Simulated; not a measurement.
The numbers below are computed, except where a source is named.
Task: The mean radii <r> (bohr) of the occupied orbitals of an atom or ion are listed with their occupations. Code: a radial shooting solver on a logarithmic mesh with Libxc functionals. Model: scalar-relativistic Kohn-Sham, PW91, spin-polarised, spherical densities, finite nucleus; Fermi nuclear charge, rms radius of each element as measured or else 0.836 A^(1/3) + 0.57 fm.

| orbital | occ. | <r> |
|---|---|---|
| 1s up | 1 | 0.008966 |
| 1s down | 1 | 0.008966 |
| 2s up | 1 | 0.03774 |
| 2s down | 1 | 0.03774 |
| 2p up | 3 | 0.03920 |
| 2p down | 3 | 0.03920 |
| 3s up | 1 | 0.09922 |
| 3s down | 1 | 0.09922 |
| 3p up | 3 | 0.1105 |
| 3p down | 3 | 0.1105 |
| 3d up | 5 | 0.1026 |
| 3d down | 5 | 0.1026 |
| 4s up | 1 | 0.2115 |
| 4s down | 1 | 0.2115 |
| 4p up | 3 | 0.2416 |
| 4p down | 3 | 0.2416 |
| 4d up | 5 | 0.2499 |
| 4d down | 5 | 0.2499 |
| 4f up | 7 | 0.2361 |
| 4f down | 7 | 0.2361 |
| 5s up | 1 | 0.4141 |
| 5s down | 1 | 0.4141 |
| 5p up | 3 | 0.4852 |
| 5p down | 3 | 0.4852 |
| 5d up | 5 | 0.5439 |
| 5d down | 5 | 0.5438 |
| 6s up | 1 | 0.8208 |
| 6s down | 1 | 0.8201 |
| 5f up | 7 | 0.6248 |
| 5f down | 7 | 0.6243 |
| 6p up | 3 | 1.021 |
| 6p down | 3 | 1.020 |
| 6d up | 5 | 1.327 |
| 6d down | 4 | 1.326 |
| 7s up | 1 | 1.819 |
| 7s down | 1 | 1.820 |
| 7p up | 3 | 2.584 |
| 7p down | 2 | 2.605 |
| 6f up | 1 | 15.92 |

Name the element and its charge. Open shells, if any, are filled with parallel spins first.

Result: Z = 117, tennessine, charge 0: Ts in [Rn] 5f14 6d9 7s2 7p5 6f1. The 1s radius gives Z: for a bare nucleus <r> = (2 gamma + 1)/(2Z) with gamma = sqrt(1 - (Z/c)^2), 0.008723 bohr for Z = 117, and screening makes it slightly larger (0.008966 here). The occupations add up to 117, and the charge is Z minus that.

Time and hardware: the calculation behind this took 0.87 s of wall time on one thread (processor not recorded).
